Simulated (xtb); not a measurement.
HSe, charge -1, singlet, at a GFN2-xTB geometry (a state made from the parent by changing its charge); xtb 6.7.1 with GFN1-xTB with GBSA(methanol).

The xtb input:
```
$ xtb mol.xyz --gfn 1 --chrg -1 --gbsa methanol --json

# file mol.xyz
2

Se    -0.00000000    -0.00000000    -0.03928507
H      0.00000000     0.00000000     1.33569224
```

Output, abridged:

```
   ID    Z sym.   atoms
    1   34 Se     1
    2    1 H      2

           -------------------------------------------------
          |                Calculation Setup                |
           -------------------------------------------------

           -------------------------------------------------
          |                 G F N 1 - x T B                 |
           -------------------------------------------------

      * Solvation model:               GBSA
        Solvent                        methanol
        Parameter file                 internal GFN1-xTB/GBSA
        Dielectric constant                3.3600E+01
        Reference state                gsolv [1 M gas/solution]
        Free energy shift                  2.3782E-03 Eh       1.4924E+00 kcal/mol
        Temperature                        2.9815E+02 K
        Density                            7.9200E-01 kg/L
        Solvent mass                       3.2040E+01 g/mol
        Interaction kernel             Still
        Born radius scaling (c1)           1.6509E+00
        Born radii integrator          GBOBC
        Born offset                        7.8003E-02 a0       1.4740E-01 AA
        H-bond correction              true
        Ion screening                  false
        Surface tension                    1.0000E-05 Eh       1.5569E+01 dyn/cm
        Grid points                               230 per atom

          ...................................................
          :                      SETUP                      :
          :.................................................:
          :  # basis functions                  12          :
          :  # atomic orbitals                  11          :
          :  # shells                            5          :
          :  # electrons                         8          :
          :  # halogen bonds                     0          :
          :  max. iterations                   250          :
          :  Hamiltonian                  GFN1-xTB          :
          :  restarted?                      false          :
          :  GBSA solvation                   true          :
          :  PC potential                    false          :
          :  electronic temp.          300.0000000     K    :
          :  accuracy                    1.0000000          :
          :  -> integral cutoff          0.2500000E+02      :
          :  -> integral neglect         0.1000000E-07      :
          :  -> SCF convergence          0.1000000E-05 Eh   :
          :  -> wf. convergence          0.2000000E-04 e    :
          :  Broyden damping             0.4000000          :
          :  net charge                         -1          :
          :  unpaired electrons                  0          :
          ...................................................

 iter      E             dE          RMSdq      gap      omega  full diag
   1     -4.1180651 -0.411807E+01  0.398E+00    6.07       0.0  T
   2     -4.1191138 -0.104871E-02  0.246E+00    6.33       1.0  T
   3     -4.1196036 -0.489763E-03  0.453E-01    6.64       1.0  T
   4     -4.1196077 -0.414285E-05  0.120E-02    6.63       5.9  T
   5     -4.1196077 -0.328043E-08  0.306E-04    6.63     231.2  T
   6     -4.1196077 -0.171685E-11  0.159E-04    6.63     443.9  T
   7     -4.1196077 -0.167866E-12  0.194E-06    6.63   36425.2  T

   *** convergence criteria satisfied after 7 iterations ***

         :::::::::::::::::::::::::::::::::::::::::::::::::::::
         ::                     SUMMARY                     ::
         :::::::::::::::::::::::::::::::::::::::::::::::::::::
         :: total energy              -4.107364640878 Eh    ::
         :: total w/o Gsasa/hb        -4.094719619009 Eh    ::
         :: gradient norm              0.046653632977 Eh/a0 ::
         :: HOMO-LUMO gap              6.633838067444 eV    ::
         ::.................................................::
         :: SCC energy                -4.119607731295 Eh    ::
         :: -> electrostatic           0.189995875815 Eh    ::
         :: -> Gsolv                  -0.102168556192 Eh    ::
         ::    -> Gelec               -0.089523534322 Eh    ::
         ::    -> Gsasa               -0.003935468883 Eh    ::
         ::    -> Ghb                 -0.011087779772 Eh    ::
         ::    -> Gshift               0.002378226786 Eh    ::
         :: repulsion energy           0.012387123642 Eh    ::
         :: dispersion energy         -0.000144033226 Eh    ::
         :: halogen bond corr.         0.000000000000 Eh    ::
         :: add. restraining           0.000000000000 Eh    ::
         :: total charge              -1.000000000000 e     ::
         :::::::::::::::::::::::::::::::::::::::::::::::::::::

           -------------------------------------------------
          |                Property Printout                |
           -------------------------------------------------

    * Orbital Energies and Occupations

         #    Occupation            Energy/Eh            Energy/eV
      -------------------------------------------------------------
         1        2.0000           -0.6285719             -17.1043
         2        2.0000           -0.3555992              -9.6763
         3        2.0000           -0.2338447              -6.3632
         4        2.0000           -0.2338447              -6.3632 (HOMO)
         5                          0.0099444               0.2706 (LUMO)
         6                          0.0554390               1.5086
         7                          0.1400115               3.8099
         8                          0.1400115               3.8099
         9                          0.1400115               3.8099
        10                          0.1400115               3.8099
        11                          0.8763181              23.8458
      -------------------------------------------------------------
                  HL-Gap            0.2437891 Eh            6.6338 eV
             Fermi-level           -0.1119502 Eh           -3.0463 eV

  Mulliken/CM5 charges         n(s)   n(p)   n(d)
     1Se   -0.97916 -1.04115   1.914  5.079 -0.014
     2H    -0.02084  0.04115   1.021  0.000  0.000

Wiberg/Mayer (AO) data.
largest (>0.10) Wiberg bond orders for each atom

 ---------------------------------------------------------------------------
     #   Z sym  total        # sym  WBO       # sym  WBO       # sym  WBO
 ---------------------------------------------------------------------------
     1  34 Se   1.012 --     2 H    1.012
     2   1 H    1.012 --     1 Se   1.012
 ---------------------------------------------------------------------------

Topologies differ in total number of bonds
Writing topology from bond orders to xtbtopo.mol

 dipole moment from electron density (au)
     X       Y       Z
  -0.0000   0.0000   0.2020  total (Debye):    0.513

           -------------------------------------------------
          | TOTAL ENERGY               -4.107364640878 Eh   |
          | GRADIENT NORM               0.046653632977 Eh/α |
          | HOMO-LUMO GAP               6.633838067444 eV   |
           -------------------------------------------------

normal termination of xtb
```
